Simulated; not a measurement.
`CBC[SiH2]C` + `CSS` → `C[SiH2]SSC` + `CBC`  (ligand exchange at the Si–C bond)

Gas-phase electronic energies from the program, PBE0-D4/def2-TZVP geometries. CCSD(T)/CBS adds triple-zeta CCSD(T) − MP2 to the extrapolated MP2 energy (def2 sets, frozen cores). DFT in def2-TZVPP. B3LYP here is the variant with VWN-RPA as its local correlation; programs differ in this. Each species was taken in one conformer, which may not be the lowest.

`CBC[SiH2]C`:

Cartesian coordinates in Å:
```
C -2.212 -1.171 -0.858
B -1.645 -0.319 0.320
C -0.523 0.724 0.145
Si 1.132 -0.152 0.410
C 2.552 1.051 0.223
H -2.230 -2.238 -0.611
H -1.704 -1.036 -1.816
H -3.268 -0.899 -0.995
H -2.081 -0.517 1.424
H -0.537 1.528 0.888
H -0.461 1.146 -0.864
H 1.167 -0.764 1.767
H 1.273 -1.254 -0.584
H 2.475 1.859 0.955
H 3.508 0.546 0.373
H 2.555 1.496 -0.775
```

`CSS`:

Cartesian coordinates in Å:
```
C 0.765 -0.344 0.487
S -0.187 1.173 0.285
S -1.926 0.515 -0.547
H 1.028 -0.774 -0.479
H 0.215 -1.068 1.087
H 1.678 -0.058 1.014
H -1.574 0.557 -1.848
```

`C[SiH2]SSC`:

```xyz
13

C     0.120   -1.759    1.512
Si    0.712   -0.023    1.197
S     1.592    0.185   -0.752
S    -0.115   -0.189   -1.843
C    -0.802    1.463   -2.037
H     0.954   -2.463    1.477
H    -0.614   -2.049    0.758
H    -0.351   -1.826    2.497
H     1.790    0.366    2.147
H    -0.411    0.946    1.313
H    -1.048    1.899   -1.069
H    -1.718    1.342   -2.621
H    -0.111    2.108   -2.579
```

`CBC`:

Cartesian coordinates in Å:
```
C -1.318 0.352 0.218
B 0.118 -0.160 0.535
C 1.250 -0.257 -0.531
H -1.354 1.385 0.601
H -2.103 -0.179 0.762
H -1.569 0.400 -0.844
H 0.367 -0.500 1.663
H 2.243 -0.018 -0.143
H 1.066 0.300 -1.452
H 1.300 -1.323 -0.809
```

| level | ΔE (kJ/mol) | difference from CCSD(T)/CBS |
| --- | --- | --- |
| PBE-D4 | -52.2 | -0.8 |
| r2SCAN-D4 | -51.6 | -0.2 |
| PBE0-D4 | -52.2 | -0.8 |
| B3LYP-D4 | -52.9 | -1.5 |
| ωB97X-V | -49.7 | 1.7 |
| ωB97M-V | -49.5 | 1.9 |
| B2PLYP | -50.3 | 1.1 |
| PBE | -49.6 | 1.8 |
| r2SCAN | -51.1 | 0.3 |
| PBE0 | -49.8 | 1.6 |
| B3LYP | -48.4 | 3.0 |
| HF/def2-TZVPP | -49.7 | 1.7 |
| MP2/def2-TZVPP | -52.2 | -0.8 |
| SCS-MP2/def2-TZVPP | -50.2 | 1.2 |
| CCSD/def2-TZVPP | -46.6 | 4.8 |
| CCSD(T)/def2-TZVPP | -47.8 | 3.6 |
| HF/def2-QZVPP | -49.1 | 2.3 |
| MP2/def2-QZVPP | -54.1 | -2.7 |
| SCS-MP2/def2-QZVPP | -52.1 | -0.7 |
| HF/CBS(def2) | -49.0 | 2.4 |
| MP2/CBS(def2) | -55.8 | -4.4 |
| CCSD/CBS(def2) | -50.2 | 1.2 |
| CCSD(T)/CBS | -51.4 | 0 |

Largest T1 diagnostic among the species: 0.011.

The D4 term adds −4.5 kJ/mol with B3LYP and −2.4 kJ/mol with PBE0; it sums over pairs of atoms, weighted by their polarisabilities, and B3LYP, whose exchange is more repulsive, gets the larger term.

CCSD(T)/CBS has its own doubt, a few kJ/mol and more with outer-core shells, so smaller differences from it don't rank the levels.

Wall times of runs on species here (7 to 16 atoms): PBE-D4/def2-TZVPP single point (4 runs), 1.9 to 6 s each on 2 to 4 threads, plus one NVIDIA H100 GPU for one of the runs; r2SCAN-D4/def2-TZVPP single point (4 runs), 4 to 7 s each on 2 to 4 threads, plus one NVIDIA H100 GPU for one of the runs; wB97X-V/def2-TZVPP single point (4 runs), 6 to 7.5 s each on 2 to 4 threads, plus one NVIDIA H100 GPU for one of the runs; wB97M-V/def2-TZVPP single point (4 runs), 8 to 11 s each on 2 to 4 threads, plus one NVIDIA H100 GPU for one of the runs; PBE0-D4/def2-TZVP relaxation (4 runs), 13 to 31 s each on 2 to 4 threads, plus one NVIDIA H100 GPU for one of the runs; PBE0-D4/def2-TZVP vibrational analysis (3 runs), 57 to 88 s each on 2 threads, plus one NVIDIA H100 GPU for one of the runs. The processor was AMD EPYC 7R13 (where recorded). Some hosts and some GPUs were shared, so the times are rough. The program was a development build.
